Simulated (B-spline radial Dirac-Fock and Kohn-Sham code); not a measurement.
Auger decay of the 4p1/2 hole in Pa⁵⁺

System: Pa⁵⁺, configuration [Xe] 4f14 5d10 6s2 6p6, inside a Watson sphere of charge -5 and radius 3 Å (a model of the Madelung potential; inside it an electron's potential energy is raised by 24.0 eV).

The computed values come from an atomic code on a B-spline grid: one-electron (LDA, Dirac) transition rates at Dirac-Fock energies. Kinetic energies are configuration averages from the vacuum level; the two-hole energies are estimated from single-hole states.

| transition | kinetic energy (eV) | width (meV) | share (%) |
| --- | --- | --- | --- |
| N2-N4N6 | 29.83 | 1260 | 9.7 |
| N2-N4N7 | 36.48 | 3020 | 23.1 |
| N2-N3O4 | 53.92 | 234 | 1.8 |
| N2-N3O5 | 62.15 | 364 | 2.8 |
| N2-N5N6 | 67.06 | 702 | 5.4 |
| N2-N5N7 | 79.47 | 193 | 1.5 |
| N2-N4O1 | 95.30 | 736 | 5.6 |
| N2-N4O2 | 161.3 | 596 | 4.6 |
| N2-N5O2 | 201.0 | 485 | 3.7 |
| N2-N4O3 | 213.3 | 758 | 5.8 |
| N2-N4O4 | 314.9 | 418 | 3.2 |
| N2-N4O5 | 322.5 | 626 | 4.8 |
| N2-N6N7 | 420.0 | 220 | 1.7 |
| N2-N6O2 | 545.4 | 398 | 3.1 |
| N2-N7O2 | 555.2 | 613 | 4.7 |
| N2-N7O4 | 708.6 | 255 | 2.0 |

Coster-Kronig rates are the weakest part of this model and often come out 1.5 to 2.5 times too large. Super-Coster-Kronig decay this fast strains the one-particle picture, and such widths tend to come out too large. The listed channels hold 83 % of the non-radiative rate. Summed by principal shells, of 13.1 eV in all: NNO 48.2 %, NNN 41.7 %, NNP 6.7 %, NOO 2.7 %, NOP 0.6 %.
